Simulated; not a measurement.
Polarisability of the curium ion Cm3+, [Rn] 5f7, at imaginary frequency. Method: scalar-relativistic Kohn-Sham, LDA (Slater exchange, Perdew-Wang correlation), spin-polarised, spherical densities, finite nucleus; open shells are filled with parallel spins first (spin-orbit coupling, left out, can overturn this in heavy ions); Fermi nuclear charge, rms radius 5.8153 fm; computed with a radial shooting solver on a logarithmic mesh with Libxc functionals. Response by self-consistent Sternheimer equations with the Hartree and adiabatic LDA kernel, the relativistic mass of each level held fixed and spin-orbit coupling left out.

| w (hartree) | alpha1(iw) (bohr^3) |
|---|---|
| 0.00266 | 8.450 |
| 0.0143 | 8.446 |
| 0.0360 | 8.426 |
| 0.0697 | 8.364 |
| 0.118 | 8.217 |
| 0.186 | 7.934 |
| 0.280 | 7.480 |
| 0.413 | 6.846 |
| 0.605 | 6.016 |
| 0.892 | 4.949 |
| 1.35 | 3.665 |
| 2.12 | 2.345 |
| 3.59 | 1.236 |
| 6.94 | 0.4823 |
| 17.5 | 0.1101 |

Static values: alpha1 = 8.450 bohr^3 (1.252 angstrom^3; uncoupled 18.07). C6 = 61.11, triple-dipole C9 = 345.8 atomic units. One-pole (London) frequency 4 C6 / (3 alpha1^2) = 1.141 hartree, against 1.191 for minus the highest occupied eigenvalue.

Timing: the run behind this took 4.1 s on one thread (processor not recorded).
